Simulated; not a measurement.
Consider the ligand exchange at a B–C bond: `[SiH3]OBC=S` + HCl → `[SiH3]OBCl` + `C=S`.

Program: an electronic-structure code. Geometries: PBE0-D4/def2-TZVP. ΔE: electronic, gas phase. CBS: MP2 limit from def2 TZ/QZ plus the TZ coupled-cluster correction, frozen cores. This one scheme is used for every species. Functionals use def2-TZVPP. B3LYP here is the variant with VWN-RPA as its local correlation; programs differ in this. Each species was taken in one conformer, which may not be the lowest.

| level | ΔE (kcal/mol) |
| --- | --- |
| r2SCAN-D4 | -21.1 |
| B3LYP-D4 | -20.0 |
| r2SCANh-D4 | -21.1 |
| B2PLYP | -20.3 |
| r2SCAN | -21.3 |
| B3LYP | -20.1 |
| CCSD(T)/def2-SVP | -21.7 |
| SCS-MP2/def2-TZVPP | -20.0 |

Question: What does CCSD(T)/CBS give? (Estimate.)

Answer: The calculation gave: -19.8 kcal/mol. The listed levels differ from it by -1.3, -0.2, -1.3, -0.5, -1.5, -0.3, -1.9, -0.2 kcal/mol.

Largest T1 diagnostic among the species: 0.016.

Leaving LDA and LC-ωPBE aside and taking each functional with its dispersion term where it has one, the values, not all of them listed here, spread over 1.4 kcal/mol, from r2SCAN-D4 to BLYP-D4. At CCSD(T), def2-SVP lies −1.9 kcal/mol from the extrapolated value and def2-TZVPP +0.1 kcal/mol.

CCSD(T)/CBS has its own doubt, a few kJ/mol and more with outer-core shells, so smaller differences from it don't rank the levels.

Wall times of runs on species here (2 to 10 atoms): BLYP-D4/def2-TZVPP single point (4 runs), 0.2 to 3.1 s each; LC-wPBE/def2-TZVPP single point (3 runs), 0.75 to 6 s each; r2SCAN-D4/def2-TZVPP single point (4 runs), 0.6 to 5.5 s each; PBE0-D4/def2-TZVP vibrational analysis (4 runs), 1.5 s to 3.2 min each. They ran on 2 to 4 threads of Arm Neoverse V1 or Intel Xeon 6975P-C (where recorded). Some hosts were shared, and the program was a development build.
